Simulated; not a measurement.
All-electron atom: Bi+ in [Hg] 6p2. Method: scalar-relativistic Kohn-Sham, exchange-only r2SCAN, spin-unpolarised, spherical densities, finite nucleus; meta-GGA in the generalised Kohn-Sham scheme; Fermi nuclear charge, rms radius 5.5211 fm; computed with a radial shooting solver on a logarithmic mesh with Libxc functionals.

Unscreened Slater integrals over Kohn-Sham orbitals (eV).

integral,value
"F0(6p,6p)",8.7091
"F2(6p,6p)",4.6915
"F0(6p,6s)",9.7275
"G1(6p,6s)",5.9194
"F0(6p,5d)",10.829
"F2(6p,5d)",3.2578
"G1(6p,5d)",1.2210
"G3(6p,5d)",1.0336
"F0(6p,5p)",11.099
"F2(6p,5p)",2.4638
"G0(6p,5p)",0.40574
"G2(6p,5p)",0.54712
"F0(6s,6s)",11.376
"F0(6s,5d)",13.569
"G2(6s,5d)",2.7001
"F0(6s,5p)",14.107
"G1(6s,5p)",1.0536
"F0(5d,5d)",19.988
"F2(5d,5d)",10.451
"F4(5d,5d)",6.9877
"F0(5d,5p)",22.284
"F2(5d,5p)",11.309
"G1(5d,5p)",13.836
"G3(5d,5p)",8.6234
"F0(5p,5p)",25.735
"F2(5p,5p)",13.903

Derived for the open shells (J is the average intra-shell exchange parameter used in DFT+U). 6p: J = F2/5 = 0.9383 eV.

Run time: the calculation behind this needed 0.16 s of wall time on one thread (processor not recorded).
